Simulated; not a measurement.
Coupled-cluster run, CH$_{5}$B$_{2}$NO, SMILES `B/C=N\BO`.

```yaml
crystal:
  periodic: [false, false, false]
  atoms:
    - {symbol: B, position_ang: [-0.222885, -0.774277, 1.224255]}
    - {symbol: C, position_ang: [1.046971, 0.081104, 1.235308]}
    - {symbol: N, position_ang: [0.700963, 0.471939, 0.093662]}
    - {symbol: B, position_ang: [-0.214589, 0.582758, -0.973581]}
    - {symbol: O, position_ang: [-0.001536, -0.132063, -2.113110]}
    - {symbol: H, position_ang: [-1.224913, -0.283204, 1.655163]}
    - {symbol: H, position_ang: [-0.184603, -1.876868, 0.770750]}
    - {symbol: H, position_ang: [1.934229, 0.431275, 1.760610]}
    - {symbol: H, position_ang: [-1.097155, 1.386379, -0.862003]}
    - {symbol: H, position_ang: [-0.653383, 0.061857, -2.788052]}
basis:
  gaussian: {orbitals: def2-TZVPP}
correlation: {method: ccsd_t}
output: {orbitals: {seedname: orbitals}}
```

```sh
$ dft run in.yaml --threads 2 --pin off --events-out ev --progress --plain --max-ram 4352MiB
```

Log, shortened:

```
Functional definition: HF
1359 factors; integrals over basis functions are off by at most 9.1e-4 eV
mean field evaluation 1: about -5970.3691 eV, gradient 4.2e1 eV
mean field evaluation 2: about -5970.5953 eV, gradient 4.2e1 eV
mean field evaluation 4: about -5974.6000 eV, gradient 4.7e0 eV
mean field evaluation 8: about -5974.6797 eV, gradient 4.0e-1 eV
mean field evaluation 16: about -5974.6808 eV, gradient 2.7e-6 eV
mean field -5974.68081882 eV, -219.5654703077 hartree, gradient 2.7e-6 eV, S^2 0.000000; 0 other end points of the search recorded, 0 dependent functions left out
5 core orbitals not correlated: weight in the atoms' cores, before any rotation towards them, 1.000 or more for the frozen orbitals, at most 0.000 for the correlated occupied ones
reference -5974.68081882 eV, -219.5654703077 hartree; 13, 13 occupied and 207, 207 virtual orbitals, 1359 factors
second order -21.89638168 eV of doubles, -0.00000000 eV of singles
cycle   1  -21.94326953 eV  change   -4.7e-2 eV  update   1.2e-1
cycle   2  -22.53708954 eV  change   -5.9e-1 eV  update   3.5e-2
cycle   3  -22.68984555 eV  change   -1.5e-1 eV  update   2.0e-2
cycle   4  -22.67078935 eV  change    1.9e-2 eV  update   5.7e-3
cycle   5  -22.66943795 eV  change    1.4e-3 eV  update   2.9e-3
cycle   6  -22.67085667 eV  change   -1.4e-3 eV  update   8.3e-4
cycle   7  -22.67031418 eV  change    5.4e-4 eV  update   3.6e-4
cycle   8  -22.67016463 eV  change    1.5e-4 eV  update   1.4e-4
cycle   9  -22.67022190 eV  change   -5.7e-5 eV  update   6.8e-5
cycle  10  -22.67020218 eV  change    2.0e-5 eV  update   3.1e-5
perturbative correction -0.99820849 eV, -0.0366834854 hartree
Total energy: -5998.34922949 eV, -220.4352683567 hartree
```

It took 2.5 min on 2 threads of an Arm Neoverse V2 on a shared host, with 3.8 GiB of host memory at the peak.

Correlation energy per correlated electron: -0.910 eV. T1 diagnostic: 0.0159.
